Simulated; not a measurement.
The numbers below are computed, except where a source is named.
Ionisation of neutral rutherfordium, [Rn] 5f14 6d2 7s2, to [Rn] 5f14 6d1 7s2 as the strength of local exchange is varied. Level of theory: Dirac Kohn-Sham, Slater X-alpha exchange (alpha = 2/3 is LDA exchange), no correlation, spin-unpolarised, spherical densities, point nucleus; open shells fill j = l - 1/2 first (a radial shooting solver on a logarithmic mesh with Libxc functionals).

alpha  E(Rf) (hartree)  exchange (hartree)  IE (eV)  -e of the level emptied (eV)  <r> of it (bohr)
0.564      -38660.1040           -486.4489    4.269                 0.997 (6d3/2)             2.985
0.596      -38687.7146           -514.4427    4.529                 1.179 (6d3/2)             2.918
0.667      -38749.0509           -576.7039    5.133                 1.622 (6d3/2)             2.788
0.67       -38751.6448           -579.3392    5.160                 1.642 (6d3/2)             2.783
0.988      -39027.6551           -860.7684    8.302                 4.192 (6d3/2)             2.396
1.034      -39067.7531           -901.8201    8.811                 4.627 (6d3/2)             2.355

NIST Atomic Spectra Database: 6.02 +/- 0.04 eV (theoretical). The Delta-SCF value meets it near alpha = 0.76. Spin polarisation and multiplet splitting are left out, so open shells lie too high by an amount that depends on their filling.

Beside tabulated values, note that spin-unpolarised runs miss the spin-polarisation part of the exchange energy of open shells.

Run times: 12 timed runs behind this took 0.31 to 0.45 s of wall time each (median 0.34 s), on one thread (processor not recorded).
